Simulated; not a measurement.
Z-matrix (Å, degrees):
```
Si
B 1 2.141
C 1 1.922 2 92.6
Si 1 2.414 2 49.5 3 -26.3
H 1 1.481 2 107.3 3 115.3
H 1 1.488 2 122.1 3 -115.4
H 2 1.207 1 92.1 3 -90.1
H 2 1.196 1 127.8 3 141.1
H 3 1.087 1 119.4 2 -144.3
H 3 1.090 1 109.1 2 86.4
C 4 1.868 1 117.5 2 -117.9
H 11 1.091 4 111.5 1 105.1
H 11 1.094 4 109.9 1 -16.1
H 11 1.094 4 110.0 1 -134.1
```

The species carries charge 0 and has multiplicity 1. The bonds changed during the relaxation, so this is another structure than the one it started from.

**Question.** List the PBE0/def2-TZVPP orbital energies in eV. (Best estimate.)

**Answer.** The calculation gave: Occupied: -1802.83, -1802.61, -278.27, -278.11, -183.25, -145.15, -144.93, -99.91, -99.76, -99.70, -99.60, -99.58, -99.57, -20.49, -19.65, -15.71, -13.54, -12.64, -12.05, -11.90, -11.79, -10.53, -9.87, -8.87, -8.21, -8.14, -6.79. Lowest empty: -1.99, 0.23, 0.48, 1.27, 1.45, 1.67, 2.13, 2.54.
